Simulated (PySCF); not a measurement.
Ga(F)(SiH3)2 (FGaH6Si2), SMILES [SiH3][Ga]([F])[SiH3]. Atoms are numbered in the order given.

```xyz
10

Ga    -0.1883    -0.1211     0.0210
F     -1.6761    -1.0681     0.1767
Si    -0.5082     1.8743    -1.3032
H      0.7925     2.3579    -1.8622
H     -1.0669     2.9526    -0.4270
H     -1.4619     1.6282    -2.4270
Si     1.6789    -1.1267     1.1782
H      2.6368    -0.0764     1.6453
H      2.4078    -2.0255     0.2274
H      1.2256    -1.9339     2.3508
```
Charge 0, spin multiplicity 1.

Geometry: PBE0-D3(BJ)/def2-SVP.

The numbers are results of PBE/def2-TZVP run with PySCF, not measurements.

Atomic charges (e):

| atom | IAO | meta-Löwdin | Löwdin | Mulliken |
|---|---|---|---|---|
| Ga1 | 0.59 | 0.50 | ? | 0.53 |
| F2 | -0.50 | -0.47 | ? | -0.35 |
| Si3 | 0.18 | 0.13 | ? | -0.08 |
| H4 | -0.08 | -0.05 | ? | -0.01 |
| H5 | -0.07 | -0.05 | ? | 0.00 |
| H6 | -0.07 | -0.05 | ? | 0.00 |
| Si7 | 0.18 | 0.13 | ? | -0.08 |
| H8 | -0.08 | -0.05 | ? | -0.01 |
| H9 | -0.07 | -0.05 | ? | 0.00 |
| H10 | -0.07 | -0.05 | ? | 0.00 |

Problem. Fill in the missing entries. (Estimate from the structure and the level; the computed values follow.)

Solution. 
- Ga1, Löwdin: 0.06
- F2, Löwdin: -0.11
- Si3, Löwdin: 0.07
- H4, Löwdin: -0.02
- H5, Löwdin: -0.01
- H6, Löwdin: -0.01
- Si7, Löwdin: 0.07
- H8, Löwdin: -0.02
- H9, Löwdin: -0.01
- H10, Löwdin: -0.01
